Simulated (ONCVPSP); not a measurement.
# LDA (Perdew-Zunger) ONCV dataset for Au, fully relativistic all-electron reference.

Input for ONCVPSP 4.0.1:

```
# ATOM AND REFERENCE CONFIGURATION
# atsym  z   nc   nv     iexc    psfile
  Au 79.00   10    4        3      upf
#
#   n    l    f
    1    0    2.00
    2    0    2.00
    2    1    6.00
    3    0    2.00
    3    1    6.00
    3    2   10.00
    4    0    2.00
    4    1    6.00
    4    2   10.00
    4    3   14.00
    5    0    2.00
    5    1    6.00
    5    2   10.00
    6    0    1.00
#
# PSEUDOPOTENTIAL AND OPTIMIZATION
# lmax
    2
#
#   l,   rc,      ep,       ncon, nbas, qcut
    0    1.50    0.00    5    9    8.40
    1    1.60    0.00    4    7    7.40
    2    2.35    0.00    5    9    5.50
#
# LOCAL POTENTIAL
# lloc, lpopt,  rc(5),   dvloc0
    4    2    1.50    0.00
#
# VANDERBILT-KLEINMAN-BYLANDER PROJECTORs
# l, nproj, debl
    0    2    3.90
    1    2    0.80
    2    2    3.10
#
# MODEL CORE CHARGE
# icmod, fcfact, rcfact
    0    0.00    0.00
#
# LOG DERIVATIVE ANALYSIS
# epsh1, epsh2, depsh
   -5.00    5.00    0.04
#
# OUTPUT GRID
# rlmax, drl
    6.00    0.01
#
# TEST CONFIGURATIONS
# ncnf
    4
# nvcnf
#   n    l    f
    4
    5    0    2.00
    5    1    6.00
    5    2   10.00
    6    0    0.00
#
    4
    5    0    2.00
    5    1    6.00
    5    2    9.00
    6    0    0.00
#
    4
    5    0    2.00
    5    1    6.00
    5    2    8.00
    6    0    0.00
#
    5
    5    0    2.00
    5    1    6.00
    5    2    9.00
    6    0    1.00
    6    1    1.00
#
```

Command:

```bash
oncvpspr.x < Au.dat > Au.out
```

Output (shortened: citation, most of the input echo, consistency checks and plot data are left out):

```
ONCVPSP  (Optimized Norm-Conservinng Vanderbilt PSeudopotential)
relativistic version 4.0.1

#   n    l    f        energy (Ha)
    1    0    2.00    -2.9616959D+03
    2    0    2.00    -5.2219031D+02
    2    1    6.00    -4.3344441D+02    -5.0084061D+02
    3    0    2.00    -1.2322526D+02
    3    1    6.00    -9.8748288D+01    -1.1361744D+02
    3    2   10.00    -7.9565893D+01    -8.2763679D+01
    4    0    2.00    -2.6720725D+01
    4    1    6.00    -1.9051131D+01    -2.2626185D+01
    4    2   10.00    -1.1678862D+01    -1.2344572D+01
    4    3   14.00    -2.9279010D+00    -3.0681163D+00
    5    0    2.00    -3.9878766D+00
    5    1    6.00    -2.0422331D+00    -2.6551763D+00
    5    2   10.00    -2.4060234D-01    -2.9710733D-01
    6    0    1.00    -2.2440734D-01

Reference configufation results
  iterations    25
  all-electron total energy (Ha)   -1.90375449D+04

Begin loop to  construct optimized pseudo wave functions
and semi-local pseudopoentials for all angular momenta

Calculating optimized projector #   1

 for l=   0

    Fraction of norm inside rc  0.955848
    Optimizing pswf for qcut=   8.40 a_B^-1,  ecut=  35.25 Ha
    Residual kinetic energy error=  5.94D-05 Ha

    Energy error per electron        Cutoff
         Ha          eV             Ha
         0.01000     0.27211       23.92
         0.00100     0.02721       29.31
         0.00010     0.00272       34.38
         0.00001     0.00027       93.32

Calculating optimized projector #   2

 for l=   0

    Fraction of norm inside rc  0.060367
    Optimizing pswf for qcut=   8.40 a_B^-1,  ecut=  35.25 Ha
    Residual kinetic energy error=  2.47D-05 Ha

    Energy error per electron        Cutoff
         Ha          eV             Ha
         0.01000     0.27211       19.57
         0.00100     0.02721       26.85
         0.00010     0.00272       32.26
         0.00001     0.00027       46.07

WARNING wellstate: negative energy specified for n= 6 l=  1
WARNING scattering state with energy  0.25000000
WARNING will be used for the first projector

   Wellstate for l =  1  n =  6 kap= -2
     eigenvalue =   0.2500
     asymptotic potential =   0.7500
     half-point radius =  3.5898

Calculating optimized projector #   1

 for l=   1

    Fraction of norm inside rc  0.899052
    Optimizing pswf for qcut=   7.39 a_B^-1,  ecut=  27.32 Ha
    Residual kinetic energy error=  3.01D-05 Ha

    Energy error per electron        Cutoff
         Ha          eV             Ha
         0.01000     0.27211       10.90
         0.00100     0.02721       14.40
         0.00010     0.00272       24.18
         0.00001     0.00027       50.64

Calculating optimized projector #   2

 for l=   1

    Fraction of norm inside rc  0.065702
    Optimizing pswf for qcut=   7.39 a_B^-1,  ecut=  27.32 Ha
    Residual kinetic energy error=  4.00D-05 Ha

    Energy error per electron        Cutoff
         Ha          eV             Ha
         0.01000     0.27211        9.32
         0.00100     0.02721       12.95
         0.00010     0.00272       24.72
         0.00001     0.00027       43.01

   Wellstate for l =  1  n =  6 kap=  1
     eigenvalue =  -1.8552

Calculating optimized projector #   1

 for l=   1

    Fraction of norm inside rc  0.944433
    Optimizing pswf for qcut=   7.39 a_B^-1,  ecut=  27.32 Ha
    Residual kinetic energy error=  4.32D-06 Ha

    Energy error per electron        Cutoff
         Ha          eV             Ha
         0.01000     0.27211       14.17
         0.00100     0.02721       17.56
         0.00010     0.00272       20.24
         0.00001     0.00027       23.34

Calculating optimized projector #   2

 for l=   1

    Fraction of norm inside rc  0.075562
    Optimizing pswf for qcut=   7.39 a_B^-1,  ecut=  27.32 Ha
    Residual kinetic energy error=  3.06D-05 Ha

    Energy error per electron        Cutoff
         Ha          eV             Ha
         0.01000     0.27211       11.53
         0.00100     0.02721       15.09
         0.00010     0.00272       18.73
         0.00001     0.00027       45.48

   Wellstate for l =  2  n =  8 kap= -3
     eigenvalue =   2.8594
     asymptotic potential =   3.3594
     half-point radius =  4.5349

Calculating optimized projector #   1

 for l=   2

    Fraction of norm inside rc  0.845330
    Optimizing pswf for qcut=   5.50 a_B^-1,  ecut=  15.14 Ha
    Residual kinetic energy error=  4.67D-04 Ha

    Energy error per electron        Cutoff
         Ha          eV             Ha
         0.01000     0.27211       11.58
         0.00100     0.02721       14.27
         0.00010     0.00272       33.74
         0.00001     0.00027       52.95

Calculating optimized projector #   2

 for l=   2

    Fraction of norm inside rc  0.172237
    Optimizing pswf for qcut=   5.50 a_B^-1,  ecut=  15.14 Ha
    Residual kinetic energy error=  2.59D-03 Ha

    Energy error per electron        Cutoff
         Ha          eV             Ha
         0.01000     0.27211       13.20
         0.00100     0.02721       17.61
         0.00010     0.00272       56.86
         0.00001     0.00027       67.58

   Wellstate for l =  2  n =  8 kap=  2
     eigenvalue =   2.8029

Calculating optimized projector #   1

 for l=   2

    Fraction of norm inside rc  0.875511
    Optimizing pswf for qcut=   5.50 a_B^-1,  ecut=  15.14 Ha
    Residual kinetic energy error=  6.19D-04 Ha

    Energy error per electron        Cutoff
         Ha          eV             Ha
         0.01000     0.27211       11.90
         0.00100     0.02721       14.58
         0.00010     0.00272       42.44
         0.00001     0.00027       53.94

Calculating optimized projector #   2

 for l=   2

    Fraction of norm inside rc  0.175305
    Optimizing pswf for qcut=   5.50 a_B^-1,  ecut=  15.14 Ha
    Residual kinetic energy error=  3.33D-03 Ha

    Energy error per electron        Cutoff
         Ha          eV             Ha
         0.01000     0.27211       13.50
         0.00100     0.02721       21.43
         0.00010     0.00272       59.13
         0.00001     0.00027       68.48

Construct Vanderbilt / Kleinmman-Bylander projectors

B matrix Hermiticity error, ll=  0  kap= -1
   1   2    6.5826D-04

  Orthonormal projector coefficients  2.8726E+01 -1.8743E+00

B matrix Hermiticity error, ll=  1  kap= -2
   1   2    3.6406D-04

  Orthonormal projector coefficients  1.7602E+00 -1.2039E+00

B matrix Hermiticity error, ll=  1  kap=  1
   1   2    4.9565D-04

  Orthonormal projector coefficients -2.3519E+00  1.1750E+00

B matrix Hermiticity error, ll=  2  kap= -3
   1   2    2.7617D-04

  Orthonormal projector coefficients -1.4757E+00 -7.3336E-01

B matrix Hermiticity error, ll=  2  kap=  2
   1   2    2.9746D-04

  Orthonormal projector coefficients -1.6662E+00 -8.2829E-01

 Orthonormal scalar projector coefficients, l =  1
 -1.5299E+00  1.4878E+00  2.1290E-02 -6.0340E-04

 Orthonormal spin-orbit projector coefficients, l =  1
  1.2330E+00 -1.7662E-01  1.0422E-01 -5.1528E-03

 Orthonormal scalar projector coefficients, l =  2
 -1.5504E+00 -7.7107E-01 -1.6969E-03 -3.4227E-05

 Orthonormal spin-orbit projector coefficients, l =  2
  9.1609E-02  4.2259E-02 -1.9284E-02 -4.1336E-04

Pseudoatom total energy -135.751141

Diagnostic tests using Vanderbilt-Kleinman-Bylander pseudopotentials
  relativistic with J = L +/- 1/2 projectors

   l  kap   rcore       rmatch      e in        delta e    norm test   slope test

   0  -1   1.5016372   1.5472302  -3.9878766   0.0000071   1.0002953   1.0002790
   0  -1   1.5016372   1.5472302  -0.2244073   0.0000065   1.0000518   1.0000425

   1  -2   1.6037727   1.6524667  -2.0422331   0.0000003   1.0002183   1.0002297
   1   1   1.6037727   1.6524667  -2.6551763   0.0000238   1.0002155   1.0002129
   1  -2   1.6037727   1.6524667   0.2500000   0.0000232   1.0003854   1.0003854
   1   1   1.6037727   1.6524667   0.1743343   0.0000469   1.0003738   1.0003738

   2  -3   2.3518714   2.4232793  -0.2406023  -0.0000018   1.0000989   1.0001080
   2   2   2.3518714   2.4232793  -0.2971073  -0.0000007   1.0001138   1.0001125
   2  -3   2.3518714   2.4232793   2.8593977   0.0000191   1.0001343   1.0001343
   2   2   2.3518714   2.4232793   2.8424048   0.0000168   1.0001347   1.0001347

Diagnostic tests using Vanderbilt-Kleinman-Bylander pseudopotentials
  relativistic with scalar and spin-orbit non-local projectors

   l  kap   rcore       rmatch      e in        delta e    norm test   slope test

   0  -1   1.5016372   1.5472302  -3.9878766   0.0000071   1.0002953   1.0002790
   0  -1   1.5016372   1.5472302  -0.2244073   0.0000065   1.0000518   1.0000425

   1  -2   1.6037727   1.6524667  -2.0422331   0.0000240   1.0002281   1.0002481
   1   1   1.6037727   1.6524667  -2.6551763   0.0000391   1.0002274   1.0002287
   1  -2   1.6037727   1.6524667   0.2500000   0.0000350   1.0003734   1.0003734
   1   1   1.6037727   1.6524667   0.1743343   0.0000923   1.0003583   1.0003583

   2  -3   2.3518714   2.4232793  -0.2406023  -0.0000017   1.0000989   1.0001081
   2   2   2.3518714   2.4232793  -0.2971073  -0.0000006   1.0001139   1.0001126
   2  -3   2.3518714   2.4232793   2.8593977   0.0000200   1.0001342   1.0001342
   2   2   2.3518714   2.4232793   2.8424048   0.0000178   1.0001346   1.0001346

Ghost test for J = L + 1/2

 Testing for bound ghosts
   n   l    E NL Schr. Eq   E Basis Diag.   E Cutoff

   1   0       -3.987870       -3.987868    155.73
   2   0       -0.224401       -0.158179    155.73

   2   1       -2.042233       -2.042229     87.31

   3   2       -0.240604       -0.240429     80.31

 Testing for highly-localized positive-energy ghosts
       l    <radius>/rc     E Basis Diag.   E Cutoff

       0        0.916421       39.439225    155.73  WARNING - GHOST(+)

       0        0.824360       40.344391    155.73  WARNING - GHOST(+)

Ghost test for J = L - 1/2

 Testing for bound ghosts
   n   l    E NL Schr. Eq   E Basis Diag.   E Cutoff

   1   0       -3.987870       -3.987868    155.73
   2   0       -0.224401       -0.158179    155.73

   2   1       -2.655153       -2.655152     87.31

   3   2       -0.297108       -0.297021     80.31

 Testing for highly-localized positive-energy ghosts
       l    <radius>/rc     E Basis Diag.   E Cutoff

       0        0.916421       39.439225    155.73  WARNING - GHOST(+)

       0        0.824360       40.344391    155.73  WARNING - GHOST(+)

Test configuration 0

   n   l kap    f        eae           eps        diff
   1   0  -1  2.0000-2961.69592084
   2   0  -1  2.0000 -522.19031481
   2   1  -2  4.0000 -433.44440873
   2   1   1  2.0000 -500.84061348
   3   0  -1  2.0000 -123.22525663
   3   1  -2  4.0000  -98.74828810
   3   1   1  2.0000 -113.61743745
   3   2  -3  6.0000  -79.56589267
   3   2   2  4.0000  -82.76367887
   4   0  -1  2.0000  -26.72072495
   4   1  -2  4.0000  -19.05113134
   4   1   1  2.0000  -22.62618508
   4   2  -3  6.0000  -11.67886242
   4   2   2  4.0000  -12.34457218
   4   3  -4  8.0000   -2.92790103
   4   3   3  6.0000   -3.06811630
   5   0  -1  2.0000   -3.98787662   -3.98786957    7.05E-06
   5   1  -2  4.0000   -2.04223307   -2.04223274    3.25E-07
   5   1   1  2.0000   -2.65517629   -2.65515251    2.38E-05
   5   2  -3  6.0000   -0.24060234   -0.24060411   -1.77E-06
   5   2   2  4.0000   -0.29710733   -0.29710799   -6.62E-07
   6   0  -1  1.0000   -0.22440734   -0.22440082    6.51E-06

    Total energies and differences
      AE_ref= -1.90375449E+04  AE_tst= -1.90375449E+04  dif=  0.00E+00
      PS_ref= -1.35751141E+02  PS_tst= -1.35751141E+02  dif=  1.14E-13
      PSP excitation error= -1.14E-13

Test configuration 1

   n   l kap    f        eae           eps        diff
   1   0  -1  2.0000-2962.01104809
   2   0  -1  2.0000 -522.50203761
   2   1  -2  4.0000 -433.75615049
   2   1   1  2.0000 -501.15261867
   3   0  -1  2.0000 -123.53763536
   3   1  -2  4.0000  -99.06068052
   3   1   1  2.0000 -113.92978617
   3   2  -3  6.0000  -79.87798761
   3   2   2  4.0000  -83.07574116
   4   0  -1  2.0000  -27.03354544
   4   1  -2  4.0000  -19.36396480
   4   1   1  2.0000  -22.93899426
   4   2  -3  6.0000  -11.99162479
   4   2   2  4.0000  -12.65732966
   4   3  -4  8.0000   -3.24077335
   4   3   3  6.0000   -3.38097624
   5   0  -1  2.0000   -4.30224072   -4.30376265   -1.52E-03
   5   1  -2  4.0000   -2.35844300   -2.35922527   -7.82E-04
   5   1   1  2.0000   -2.97037736   -2.97158828   -1.21E-03
   5   2  -3  6.0000   -0.55191299   -0.55219595   -2.83E-04
   5   2   2  4.0000   -0.60996131   -0.61038235   -4.21E-04
   6   0  -1  0.0000   -0.50021749   -0.50021749    0.00E+00

    Total energies and differences
      AE_ref= -1.90375449E+04  AE_tst= -1.90371851E+04  dif=  3.60E-01
      PS_ref= -1.35751141E+02  PS_tst= -1.35391454E+02  dif=  3.60E-01
      PSP excitation error=  1.02E-04

Test configuration 2

   n   l kap    f        eae           eps        diff
   1   0  -1  2.0000-2962.49793536
   2   0  -1  2.0000 -522.99034312
   2   1  -2  4.0000 -434.24443460
   2   1   1  2.0000 -501.64081191
   3   0  -1  2.0000 -124.02481593
   3   1  -2  4.0000  -99.54783311
   3   1   1  2.0000 -114.41702306
   3   2  -3  6.0000  -80.36540510
   3   2   2  4.0000  -83.56320110
   4   0  -1  2.0000  -27.52014747
   4   1  -2  4.0000  -19.85050509
   4   1   1  2.0000  -23.42559771
   4   2  -3  6.0000  -12.47814906
   4   2   2  4.0000  -13.14388051
   4   3  -4  8.0000   -3.72686907
   4   3   3  6.0000   -3.86711700
   5   0  -1  2.0000   -4.78323523   -4.78357967   -3.44E-04
   5   1  -2  4.0000   -2.83158982   -2.83190389   -3.14E-04
   5   1   1  2.0000   -3.44822839   -3.44858802   -3.60E-04
   5   2  -3  5.4000   -0.99020558   -0.98970786    4.98E-04
   5   2   2  3.6000   -1.05336149   -1.05272437    6.37E-04
   6   0  -1  0.0000   -0.85140439   -0.85140439    0.00E+00

    Total energies and differences
      AE_ref= -1.90375449E+04  AE_tst= -1.90363942E+04  dif=  1.15E+00
      PS_ref= -1.35751141E+02  PS_tst= -1.34600540E+02  dif=  1.15E+00
      PSP excitation error=  9.72E-05

Test configuration 3

   n   l kap    f        eae           eps        diff
   1   0  -1  2.0000-2963.04755477
   2   0  -1  2.0000 -523.54187286
   2   1  -2  4.0000 -434.79596368
   2   1   1  2.0000 -502.19226067
   3   0  -1  2.0000 -124.57376040
   3   1  -2  4.0000 -100.09671311
   3   1   1  2.0000 -114.96611310
   3   2  -3  6.0000  -80.91481617
   3   2   2  4.0000  -84.11270777
   4   0  -1  2.0000  -28.06748993
   4   1  -2  4.0000  -20.39763896
   4   1   1  2.0000  -23.97293612
   4   2  -3  6.0000  -13.02518156
   4   2   2  4.0000  -13.69099374
   4   3  -4  8.0000   -4.27302254
   4   3   3  6.0000   -4.41336510
   5   0  -1  2.0000   -5.31974912   -5.31731618    2.43E-03
   5   1  -2  4.0000   -3.35652088   -3.35520164    1.32E-03
   5   1   1  2.0000   -3.98001497   -3.97816200    1.85E-03
   5   2  -3  4.8000   -1.47562402   -1.47273614    2.89E-03
   5   2   2  3.2000   -1.54408753   -1.54059175    3.50E-03
   6   0  -1  0.0000   -1.23756703   -1.23756703    0.00E+00

    Total energies and differences
      AE_ref= -1.90375449E+04  AE_tst= -1.90351385E+04  dif=  2.41E+00
      PS_ref= -1.35751141E+02  PS_tst= -1.33346524E+02  dif=  2.40E+00
      PSP excitation error=  1.77E-03

Test configuration 4

   n   l kap    f        eae           eps        diff
   1   0  -1  2.0000-2961.87826541
   2   0  -1  2.0000 -522.37597289
   2   1  -2  4.0000 -433.62998010
   2   1   1  2.0000 -501.02590219
   3   0  -1  2.0000 -123.41015989
   3   1  -2  4.0000  -98.93316443
   3   1   1  2.0000 -113.80236086
   3   2  -3  6.0000  -79.75109547
   3   2   2  4.0000  -82.94891672
   4   0  -1  2.0000  -26.90525113
   4   1  -2  4.0000  -19.23564026
   4   1   1  2.0000  -22.81071660
   4   2  -3  6.0000  -11.86342585
   4   2   2  4.0000  -12.52914437
   4   3  -4  8.0000   -3.11216727
   4   3   3  6.0000   -3.25241371
   5   0  -1  2.0000   -4.16818301   -4.16596387    2.22E-03
   5   1  -2  4.0000   -2.21563913   -2.21443674    1.20E-03
   5   1   1  2.0000   -2.83269649   -2.83087387    1.82E-03
   5   2  -3  5.4000   -0.38511625   -0.38418262    9.34E-04
   5   2   2  3.6000   -0.44591458   -0.44469116    1.22E-03
   6   0  -1  1.0000   -0.30914625   -0.30939037   -2.44E-04
   6   1  -2  0.6667   -0.07633191   -0.07640105   -6.91E-05
   6   1   1  0.3333   -0.10655120   -0.10666748   -1.16E-04

    Total energies and differences
      AE_ref= -1.90375449E+04  AE_tst= -1.90372704E+04  dif=  2.75E-01
      PS_ref= -1.35751141E+02  PS_tst= -1.35477083E+02  dif=  2.74E-01
      PSP excitation error=  4.71E-04
```

The run took about 6.2 s on one core of a shared server CPU.
